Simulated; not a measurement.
Input (PBE-QIDH/def2-TZVPD):

Input:
```yaml
crystal:
  periodic: [false, false, false]
  atoms:
    - {symbol: O, position_ang: [-0.00000000, -0.00000000, -1.03556991]}
    - {symbol: Si, position_ang: [0.00000000, 0.00000000, 0.45356387]}
    - {symbol: H, position_ang: [0.00000000, 0.00000000, 1.93466511]}
basis:
  gaussian:
    orbitals: def2-TZVPD
hamiltonian:
  xc: {name: PBE-QIDH}
total_charge: 1
magnetization: {spin_polarized: false}
correlation: {electrons: outside_noble_gas}
```

End of the output:

```
integrals: 0.04 GiB planned
589 factors; integrals over basis functions are off by at most 1.3e-3 eV
mean field: 0.22 GiB planned
mean field evaluation 1: about -9902.5504 eV, gradient 9.6e1 eV
mean field evaluation 2: about -9902.5543 eV, gradient 9.6e1 eV
mean field evaluation 4: about -9918.1752 eV, gradient 2.2e1 eV
mean field evaluation 8: about -9919.6351 eV, gradient 3.5e-1 eV
mean field evaluation 16: about -9919.6354 eV, gradient 8.0e-6 eV
mean field evaluation 32: about -9902.9061 eV, gradient 1.9e1 eV
mean field -9919.63539891 eV, -364.5398771394 hartree, gradient 8.1e-6 eV, S^2 0.000000; 2 other end points of the search recorded, 0 dependent functions left out
6 core orbitals not correlated
reference -9919.63540884 eV, -364.5398775045 hartree; 5, 5 occupied and 81, 81 virtual orbitals, 589 factors
second order -10.71050924 eV of doubles, -0.00000000 eV of singles
Total energy: -9923.20557859 eV, -364.6710788227 hartree
```
